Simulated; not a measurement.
The numbers below are computed, except where a source is named.
Species: Ac48+. Configuration: [Kr] 4d5.

Level of theory: scalar-relativistic Kohn-Sham, LDA (Slater exchange, VWN5 correlation), spin-polarised, spherical densities, finite nucleus; open shells are filled with parallel spins first (spin-orbit coupling, left out, can overturn this in heavy ions); Fermi nuclear charge, rms radius 5.6697 fm (a radial shooting solver on a logarithmic mesh with Libxc functionals).

Energy parts (eV):
part                       energy
total                  -655131.68
kinetic                 766197.07
electron-nucleus      -1548430.33
Hartree                 136212.37
exchange-correlation     -9110.79

Orbitals (lengths in bohr, moments of r in powers of bohr; <r^-3> diverges for s and p1/2):
orbital,occ.,eigenvalue (eV),<1/r>,<r^-3>
1s up,1,-109278.7,115.6,-
1s down,1,-109278.4,115.6,-
2s up,1,-22111.42,27.23,-
2s down,1,-22104.45,27.24,-
2p up,3,-18966.18,23.16,41290
2p down,3,-18960.09,23.16,41310
3s up,1,-7228.685,10.17,-
3s down,1,-7223.896,10.17,-
3p up,3,-6342.619,9.018,10140
3p down,3,-6337.481,9.022,10150
3d up,5,-5550.601,8.397,1163
3d down,5,-5544.132,8.398,1163
4s up,1,-3275.261,4.839,-
4s down,1,-3259.248,4.837,-
4p up,3,-2952.578,4.393,3314
4p down,3,-2936.858,4.388,3306
4d up,5,-2639.709,4.093,372.1
4d down,0,-2623.905,4.090,371.6

The highest occupied level is 4d up at -2639.7 eV. Spin moment in Bohr magnetons: 5.

The run behind this took 0.15 s (wall time) on one thread (processor not recorded).
